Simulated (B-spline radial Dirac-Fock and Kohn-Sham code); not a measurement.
# Electron momentum distribution of Am: Compton profiles

System: neutral americium in the configuration [Rn] 5f9 (an excited configuration).

The computed values come from a radial finite-basis atomic code: the impulse approximation on Dirac-Fock densities. pz is in atomic units of momentum; subshell profiles are per electron, for a selection of subshells; open shells are spread over both j values by their weights.

```tsv
pz	J total	J 1s1/2	J 4d5/2	J 4f7/2	J 6p3/2
0	11.38	0.00706	0.0576	0.0450	0.452
0.14	11.33	0.00706	0.0576	0.0450	0.452
0.18	11.29	0.00706	0.0576	0.0450	0.451
0.25	11.17	0.00706	0.0576	0.0450	0.448
0.34	10.92	0.00706	0.0576	0.0450	0.441
0.46	10.51	0.00706	0.0576	0.0450	0.420
0.63	9.852	0.00706	0.0576	0.0450	0.369
0.85	8.913	0.00706	0.0576	0.0450	0.275
1.2	7.539	0.00705	0.0576	0.0450	0.132
1.6	6.447	0.00705	0.0576	0.0450	0.0452
2.1	5.552	0.00705	0.0575	0.0450	0.0185
2.9	4.361	0.00704	0.0570	0.0449	0.0164
3.9	3.178	0.00703	0.0549	0.0446	0.00785
5.3	2.327	0.00701	0.0480	0.0426	0.00194
7.2	1.764	0.00697	0.0329	0.0365	0.00157
9.8	1.176	0.00689	0.0139	0.0246	0.000545
13	0.7313	0.00677	0.00399	0.0124	0.000176
18	0.4016	0.00652	0.00235	0.00360	0.000130
24	0.2207	0.00614	0.00187	0.000784	3.32e-05
33	0.1047	0.00547	0.000704	9.17e-05	1.19e-05
```

J(0) = 11.38. The 6p3/2 subshell gives the largest part, 16 %.

Mean momentum ⟨p⟩ by subshell (a.u.): 1s1/2 119, 2s1/2 42.1, 2p1/2 54.4, 2p3/2 42.9, 3s1/2 20.7, 3p1/2 24.7, 3p3/2 21.2, 3d3/2 25.5, 3d5/2 24.5, 4s1/2 11.1, 4p1/2 12.5, 4p3/2 11.1, 4d3/2 12.5, 4d5/2 12.1, 4f5/2 13.3, 4f7/2 13.1, 5s1/2 5.61, 5p1/2 6.04, 5p3/2 5.37, 5d3/2 5.45, 5d5/2 5.25, 5f5/2 3.73, 5f7/2 3.14, 6s1/2 2.28, 6p1/2 2.30, 6p3/2 1.88.
